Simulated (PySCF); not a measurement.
BCl2, SMILES Cl[B-]Cl (connectivity only; charge and spin as stated), charge -1, multiplicity 1. Atoms are numbered in the order given.

```xyz
3

B      0.0000     0.0000     1.0173
Cl     0.0000     1.4915    -0.1496
Cl     0.0000    -1.4915    -0.1496
```
Charge -1, spin multiplicity 1.

Coordinates come from a PBE0-D3(BJ)/def2-TZVPD optimisation.

Method: PySCF with B3LYP/def2-TZVPD.

Mulliken values depend strongly on the basis, most of all with diffuse functions as here. ESP charges are fitted to the potential on shells at 1.4 to 2.0 van der Waals radii. Atomic charges (e):

```tsv
atom	ESP fit	Mulliken	meta-Löwdin	IAO
B1	(withheld)	-0.49	-0.43	-0.45
Cl2	(withheld)	-0.26	-0.29	-0.27
Cl3	(withheld)	-0.26	-0.29	-0.27
```

Q: What belongs in the gaps? (The exact figures need the calculation; the answer reports its results.)

A: 
- B1, ESP fit: -0.63
- Cl2, ESP fit: -0.18
- Cl3, ESP fit: -0.18
